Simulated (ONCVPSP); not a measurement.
**lead (Pb): ONCV pseudisation with PBE, scalar-relativistic reference atom.**

ONCVPSP 4.0.1 input, shortened (lines: element, Z, core and valence counts, functional; n l f; lmax; l rc ep ncon nbas qcut; lloc lpopt rc5 dvloc0; l nproj debl; icmod fcfact rcfact), PBE, scalar-relativistic:

```
  Pb 82.00   12    3        4      upf
    1    0    2.00
    2    0    2.00
    2    1    6.00
    3    0    2.00
    3    1    6.00
    3    2   10.00
    4    0    2.00
    4    1    6.00
    4    2   10.00
    4    3   14.00
    5    0    2.00
    5    1    6.00
    5    2   10.00
    6    0    1.50
    6    1    2.50
    2
    0    1.65    0.00    4    8    4.70
    1    2.85    0.00    4    8    2.70
    2    1.65    0.00    4    9    9.40
    0    5    1.65    0.00
    0    0    2.10
    1    3    2.80
    2    3    2.70
    0    0.00    0.00
```

Problem. Is a potential produced?

Solution. No. ONCVPSP 4.0.1 stopped with "ERROR pspot: first pseudo wave function has node, program will stop": the optimised pseudo-wave of the first projector has a node, so the radial equation cannot be inverted for a potential. It happened in the s channel.

Time and hardware: the ONCVPSP run behind this lasted 0.23 s of wall time on one thread (processor not recorded).
